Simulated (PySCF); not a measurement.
## Structure from NMR data

Molecular formula: C9H9FN2. Simulated spectra:

1H NMR (400 MHz, computed): δ 8.09 (m, 1H), 7.32 (m, 1H), 7.29 (m, 1H), 6.89 (m, 1H), 6.48 (t, 1H), 4.16 (m, 2H), 3.01 (m, 2H).

13C{1H} NMR (computed): δ 155.3 (C), 137.8 (CH), 135.1 (C), 130.6 (CH), 123.0 (CH), 122.7 (CH), 122.3 (CH), 48.4 (CH2), 37.2 (CH2).

Relativity neglected, isolated molecule, rapidly exchanging positions averaged, single conformer. GFN2-xTB geometry; NMR shieldings at PBE0/pcSseg-1/GIAO; PySCF 2.14.0 with density-fitted response routines.

Chemical shifts δ = σref − σ; 1H (σ = 31.72 ppm) and 13C (σ = 186.93 ppm) against TMS, all at this level.

Deduce the structure.

Results:


Rings plus π bonds: 6 (2 rings in the answer). 9 carbon signals for 9 carbons: no two carbons are equivalent. Carbon types of the structure: 2 × C, 5 × CH, 2 × CH2, which accounts for all hydrogens. δC 155.3: aromatic carbon bearing fluorine; σ withdrawal by the attached heteroatom moves it downfield of the ring CH carbons. δC 137.8: C=N carbon. δC 135.1: aromatic carbon bearing nitrogen; an ipso carbon deshielded by its heteroatom. δC 130.6, 123.0, 122.7, 122.3: aromatic CH. δC 48.4: sp3 CH2 bonded to N; pulled downfield by the heteroatom. δH 8.09, 7.32, 7.29, 6.89: hydrogen on an aromatic CH. δH 4.16: hydrogen on an sp3 CH2 bonded to N; its carbon carries N, an electronegative neighbour.

Structure: `Fc1ccccc1N1CCC=N1`.

The shifts were computed for this structure.

Splittings by 19F in the carbon and heteronuclear signals aren't shown, as no couplings were computed. Shifts are as computed. Against solution values, carbons near 30 ppm lie about +3 ppm off and those near 130 ppm about +5 ppm. Of 1211 compounds with measured shifts, 218 miss one by over three times the rms of a fit or turn the order of signals round; such compounds aren't used in these exercises. Multiplicities follow the n + 1 count of equivalent neighbours, as no J values were calculated; m marks all less simple cases, F and P coupling included.

Time and hardware: the PBE0/pcSseg-1 NMR shielding run behind this (21 atoms in its input) took 1.7 min of wall time on one thread (processor not recorded).
